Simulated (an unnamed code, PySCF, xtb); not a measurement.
Reaction 2 R1 → P1, each structure at its B3LYP-D3(BJ)/def2-TZVP stationary point, reached from a drawn start (curvature not checked).
R1: N2 (SMILES N#N), charge 0, multiplicity 1.
P1, N4 (SMILES N#N.N#N) (charge 0, multiplicity 1):
```xyz
4

N     -2.0538     0.0000    -0.5454
N     -2.0538     0.0000     0.5454
N      1.5084     0.0000     0.0000
N      2.5993     0.0000     0.0000
```

| level | reaction energy (meV) | minus CCSD(T)/CBS(aug-cc-pVTZ, aug-cc-pVQZ) |
|---|---|---|
| GFN1-xTB | -8.9 | 4.5 |
| GFN2-xTB | -12.5 | 0.9 |
| HF/aug-cc-pVDZ | 4.6 | 18.0 |
| HF/aug-cc-pVTZ | 5.1 | 18.5 |
| HF/aug-cc-pVQZ | 6.8 | 20.2 |
| SVWN5/def2-TZVPPD | -22.6 | -9.1 |
| PBE/def2-TZVPPD | -7.5 | 5.9 |
| PBE-D4/def2-TZVPPD | -19.0 | -5.6 |
| BLYP/def2-TZVPPD | 11.9 | 25.3 |
| BLYP-D3(BJ)/def2-TZVPPD | -10.0 | 3.4 |
| BLYP-D4/def2-TZVPPD | -7.5 | 5.9 |
| r2SCAN/def2-TZVPPD | -3.7 | 9.7 |
| r2SCAN-D3(BJ)/def2-TZVPPD | -9.9 | 3.5 |
| r2SCAN-D4/def2-TZVPPD | -8.8 | 4.6 |
| B3LYP/def2-TZVPPD | 5.6 | 19.1 |
| B3LYP-D3(BJ)/def2-TZVPPD | -12.8 | 0.6 |
| B3LYP-D4/def2-TZVPPD | -10.7 | 2.7 |
| PBE0/def2-TZVPPD | -4.8 | 8.6 |
| PBE0-D4/def2-TZVPPD | -15.8 | -2.4 |
| BHLYP/def2-TZVPPD | 0.4 | 13.8 |
| BHLYP-D3(BJ)/def2-TZVPPD | -14.0 | -0.5 |
| BHLYP-D4/def2-TZVPPD | -12.8 | 0.6 |
| M06-2X/def2-TZVPPD | -8.3 | 5.1 |
| CAM-B3LYP-D3(BJ)/def2-TZVPPD | -14.9 | -1.5 |
| wB97X-V/def2-TZVPPD | -14.4 | -1.0 |
| wB97M-V/def2-TZVPPD | -12.4 | 1.0 |
| B2PLYP/def2-TZVPPD | -4.5 | 8.9 |
| B2PLYP-D4/def2-TZVPPD | -13.2 | 0.2 |
| MP2/aug-cc-pVDZ | -23.1 | -9.7 |
| MP2/aug-cc-pVTZ | -21.5 | -8.1 |
| MP2/aug-cc-pVQZ | -18.2 | -4.8 |
| MP2/CBS(aug-cc-pVTZ, aug-cc-pVQZ) | -17.0 | -3.6 |
| SCS-MP2/aug-cc-pVDZ | -19.0 | -5.6 |
| SCS-MP2/aug-cc-pVQZ | -13.8 | -0.4 |
| CCSD/aug-cc-pVDZ | -17.2 | -3.8 |
| CCSD/aug-cc-pVTZ | -15.4 | -2.0 |
| CCSD/aug-cc-pVQZ | -11.6 | 1.8 |
| CCSD(T)/aug-cc-pVDZ | -20.9 | -7.5 |
| CCSD(T)/aug-cc-pVTZ | -18.8 | -5.4 |
| CCSD(T)/CBS(aug-cc-pVTZ, aug-cc-pVQZ) | -13.4 | 0.0 |

 The comparison column counts from a level with limits of its own.

P less R. No zero-point or thermal terms. One arrangement of each flexible species, with no search for the lowest. No counterpoise correction.

Cores are frozen in the correlated methods. CBS(a, b) extrapolates the correlation energy as X⁻³ and adds the Hartree–Fock energy of set b.

Codes used: the unnamed code with Gaussian orbitals; PySCF for M06-2X and the D3/D4 terms; xtb for the GFN methods. Each number belongs to the level named beside it.
